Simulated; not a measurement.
## Molecular dynamics of BrClF2H2Si

The input (input.yaml):

```yaml
crystal:
  periodic: [false, false, false]
  atoms:
    - { symbol: Si, position_ang: [-0.408877, -0.095152, -0.49011] }
    - { symbol: Cl, position_ang: [1.446992, -1.036263, 0.670932] }
    - { symbol: F, position_ang: [-0.560536, -1.58933, -1.098267] }
    - { symbol: F, position_ang: [-1.970737, 0.150952, -0.165489] }
    - { symbol: H, position_ang: [0.183821, 0.723698, -1.556162] }
    - { symbol: H, position_ang: [1.239942, 0.249187, 1.342664] }
    - { symbol: Br, position_ang: [0.069294, 1.596909, 1.296431] }
magnetization:
  spin_polarized: true
basis:
  gaussian: { orbitals: def2-SVP }
hamiltonian:
  xc: pbe0
  dispersion: d4
md:
  timestep: 0.5
  n_steps: 200
  ensemble: nve
  temperature: 300.0
  initial_velocities: maxwell_boltzmann
  seed: 3994
```

Launched with:

```bash
$ dft run input.yaml --threads 4 --pin off --max-ram 5120MiB --backend cpu --events-out ev --progress --plain --runs-dir out
```

It starts at the highest image of a converged band, a first-order saddle point between two minima.

Output, in part (step lines, the closing report, with atoms numbered from 0):

```
md step     0: t =     0.00 fs  T =   300.0 K  F+E_penalty+E_count = -95876.37860471 eV  E_kin = 0.193890 eV  conserved = -95876.18471471 eV  (29 SCF iters)
md step     1: t =     0.50 fs  T =   298.2 K  F+E_penalty+E_count = -95876.37744327 eV  E_kin = 0.192738 eV  conserved = -95876.18470513 eV  (29 SCF iters)
md step     2: t =     1.00 fs  T =   293.5 K  F+E_penalty+E_count = -95876.37437285 eV  E_kin = 0.189685 eV  conserved = -95876.18468788 eV  (28 SCF iters)
md step     3: t =     1.50 fs  T =   286.2 K  F+E_penalty+E_count = -95876.36965263 eV  E_kin = 0.184988 eV  conserved = -95876.18466488 eV  (27 SCF iters)
md step     4: t =     2.00 fs  T =   277.0 K  F+E_penalty+E_count = -95876.36363571 eV  E_kin = 0.178997 eV  conserved = -95876.18463878 eV  (26 SCF iters)
md step     5: t =     2.50 fs  T =   266.3 K  F+E_penalty+E_count = -95876.35672738 eV  E_kin = 0.172116 eV  conserved = -95876.18461164 eV  (26 SCF iters)
md step     6: t =     3.00 fs  T =   254.9 K  F+E_penalty+E_count = -95876.34934418 eV  E_kin = 0.164757 eV  conserved = -95876.18458681 eV  (26 SCF iters)
md step     7: t =     3.50 fs  T =   243.4 K  F+E_penalty+E_count = -95876.34187088 eV  E_kin = 0.157305 eV  conserved = -95876.18456606 eV  (26 SCF iters)
[... lines left out ...]
Total energy: -95877.60840571 eV, -3523.4371207326 hartree
Atom 0 at    -0.268124    -0.624593    -0.784594 Å, force     0.672007    -0.168778     1.374252 eV/Å
Atom 1 at     1.192330    -1.372475     0.541918 Å, force    -0.750909     0.433215    -1.083195 eV/Å
Atom 2 at    -0.684358    -1.825430    -1.766822 Å, force    -0.129223     0.204269     0.200786 eV/Å
Atom 3 at    -1.462937    -0.184921     0.218056 Å, force     0.002595    -0.381555    -0.552501 eV/Å
Atom 4 at     0.064887     0.581677    -1.565501 Å, force     0.205985    -0.229939    -0.030249 eV/Å
Atom 5 at     1.064371     2.905115     2.046805 Å, force    -0.288653    -0.252464    -0.190993 eV/Å
Atom 6 at     0.045223     2.036444     1.516176 Å, force     0.288198     0.395253     0.281900 eV/Å
Dipole moment:     0.245504     0.367006    -0.116788 e Å
```

The steps, from the saved trajectory:

```
time (fs)  T (K)  potential energy less start (eV)  conserved less start (meV/atom)
        0    300                             0.000                             0.00
        3    255                             0.029                             0.02
        6    196                             0.067                             0.02
        9    161                             0.090                             0.02
       12    153                             0.095                             0.02
       15    169                             0.085                             0.01
       18    166                             0.086                             0.02
       21    174                             0.081                             0.01
       24    156                             0.093                             0.02
       27    131                             0.109                             0.03
       30    146                             0.100                             0.03
       33    207                             0.060                             0.03
       36    299                             0.001                             0.01
       39    368                            -0.044                             0.03
       42    489                            -0.122                             0.01
       45    588                            -0.186                             0.02
       48    708                            -0.263                             0.03
       51    879                            -0.374                            -0.01
       54   1007                            -0.456                             0.03
       57   1167                            -0.561                            -0.02
       60   1230                            -0.601                             0.03
       63   1354                            -0.682                            -0.01
       66   1408                            -0.716                             0.03
       69   1500                            -0.775                             0.00
       72   1571                            -0.822                             0.03
       75   1732                            -0.925                             0.00
       78   1875                            -1.018                             0.02
       81   2021                            -1.113                            -0.01
       84   2091                            -1.157                             0.02
       87   2154                            -1.198                             0.00
       90   2169                            -1.208                             0.02
       93   2194                            -1.224                             0.00
       96   2182                            -1.216                             0.02
       99   2191                            -1.222                             0.01
```

All steps were run. The conserved energy stayed within 0.036 meV per atom of its start (net change -0.012 meV per atom), so the integration is sound. The kinetic energy rose, since the run started high on the potential surface and went downhill. It ends in pieces (BrH + ClF2HSi), so much of that is their flight and rotation, not heat. A run of 0.1 ps of so small a system gives no equilibrium averages. The orbitals were unrestricted but ended closed-shell.

Between its relaxed ends the band would form Si1–Br7, Cl2–H6 and break Si1–Cl2, H6–Br7. These pairs go: Si1–Br7 2.51 → 3.53 Å, Cl2–H6 1.47 → 4.54 Å, Si1–Cl2 2.38 → 2.11 Å, H6–Br7 1.79 → 1.44 Å. In the last frame they stand as before the step (other bonds may differ from the relaxed reactants and products). It ends as BrH + ClF2HSi. Pairs count as bonded within 1.25 times the sum of covalent radii (0.12 Å more for H–H).

Last frame:

```xyz
7
Properties=species:S:1:pos:R:3
Si -0.268 -0.625 -0.785
Cl 1.192 -1.373 0.542
F -0.684 -1.825 -1.767
F -1.463 -0.185 0.218
H 0.065 0.582 -1.565
H 1.064 2.905 2.047
Br 0.045 2.036 1.516
```

Run time: 15 min on 4 threads of Arm Neoverse N1 (shared host), peak memory 0.39 GiB.
